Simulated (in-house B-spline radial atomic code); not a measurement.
Settings and results of a run for Cn. Level of theory: scalar-relativistic (X2C) B97-1, spin-polarised, spherical fractional occupations, exact exchange averaged over the configuration, Fermi nucleus of rms radius 6.07159 fm; calculated with a radial B-spline atomic code at the basis-set limit.

Command:
```bash
python run_scf.py task.json out
```
Settings (nuclear radius in fm, mass in u):
```
Z                112
configuration    [Rn] 5f14 6d10 7s2
hamiltonian      x2c
method           b97_1
spin_polarised   True
nucleus          fermi
rms_radius       6.07159
atomic_mass      285.17723
speed_of_light   137.035999084
exact_exchange   averaged over the configuration
```

Output (hartree, bohr):
```
 radial grid: 76 intervals, B-splines of order 8, outer radius 50 bohr

 iter        energy (Eh)    residual
    1      -47017.925086    3.26e+00
    2      -47023.207198    4.05e-01
    3      -47025.128344    1.16e-01
    4      -47025.282517    5.32e-02
    5      -47025.282072    1.77e-02
    6      -47025.285432    1.19e-02
    7      -47025.291840    1.53e-03
    8      -47025.291955    1.85e-04
    9      -47025.291956    1.40e-05
   10      -47025.291956    4.47e-07

 total energy                    -47025.29196
 kinetic                           67117.2578
 electron-nucleus                -130323.5444
 Hartree                           16899.2396
 exact exchange                     -147.6009
 exchange-correlation               -570.6441

 orbital      occ     eigenvalue          <r>       <r^2>       <1/r>       r_max
 1s up      1.000     -7025.2104   0.00875133 0.000116978     233.993    0.004115
 1s down    1.000     -7025.2104   0.00875133 0.000116978     233.993    0.004115
 2s up      1.000     -1430.2043    0.0399146  0.00196902     58.6208     0.03401
 2s down    1.000     -1430.2043    0.0399146  0.00196902     58.6208     0.03401
 2p up      3.000     -1093.8586    0.0403078  0.00202172     32.8998     0.03057
 2p down    3.000     -1093.8586    0.0403078  0.00202172     32.8998     0.03057
 3s up      1.000      -383.9613     0.106666   0.0132141     19.5448     0.09952
 3s down    1.000      -383.9613     0.106666   0.0132141     19.5448     0.09952
 3p up      3.000      -293.8717     0.115341   0.0155892     12.9084      0.1068
 3p down    3.000      -293.8717     0.115341   0.0155892     12.9084      0.1068
 3d up      5.000      -231.6476     0.108142   0.0136681     11.0794     0.08929
 3d down    5.000      -231.6476     0.108142   0.0136681     11.0794     0.08929
 4s up      1.000      -109.8537     0.229231   0.0595789     8.01586       0.221
 4s down    1.000      -109.8537     0.229231   0.0595789     8.01586       0.221
 4p up      3.000       -80.4874      0.25514   0.0741503     5.80613      0.2451
 4p down    3.000       -80.4874      0.25514   0.0741503     5.80613      0.2451
 4d up      5.000       -57.1331     0.266149   0.0814889     5.02198      0.2501
 4d down    5.000       -57.1331     0.266149   0.0814889     5.02198      0.2501
 5s up      1.000       -28.4793     0.454258    0.231069     3.59453      0.4407
 5s down    1.000       -28.4793     0.454258    0.231069     3.59453      0.4407
 5p up      3.000       -18.6263     0.520971    0.304847     2.73137      0.5004
 5p down    3.000       -18.6263     0.520971    0.304847     2.73137      0.5004
 4f up      7.000       -36.6055      0.25298   0.0737518     4.62592      0.2105
 4f down    7.000       -36.6055      0.25298   0.0737518     4.62592      0.2105
 5d up      5.000       -10.1894     0.593274    0.398763     2.27548      0.5552
 5d down    5.000       -10.1894     0.593274    0.398763     2.27548      0.5552
 6s up      1.000        -5.1060     0.932768    0.970046     1.55503       0.876
 6s down    1.000        -5.1060     0.932768    0.970046     1.55503       0.876
 6p up      3.000        -2.4220      1.15892      1.5065      1.1489       1.054
 6p down    3.000        -2.4220      1.15892      1.5065      1.1489       1.054
 5f up      7.000        -2.7678     0.711057    0.588205     1.82577      0.6144
 5f down    7.000        -2.7678     0.711057    0.588205     1.82577      0.6144
 6d up      5.000        -0.3404      1.74813     3.58895    0.747449       1.394
 6d down    5.000        -0.3404      1.74813     3.58895    0.747449       1.394
 7s up      1.000        -0.3646      2.47345      6.9679    0.527168       2.081
 7s down    1.000        -0.3646      2.47345      6.9679    0.527168       2.081
```

Cost of the run: 1.3 s on 1 thread of Arm Neoverse N1, with other jobs on the host.

One-electron X2C: radii and densities carry no picture-change correction, so inner-shell <1/r> comes out high (for 1s by about 2 % at Z = 33, 5 % at 54, 10 % at 75, 30 % at 118) and <r> low.
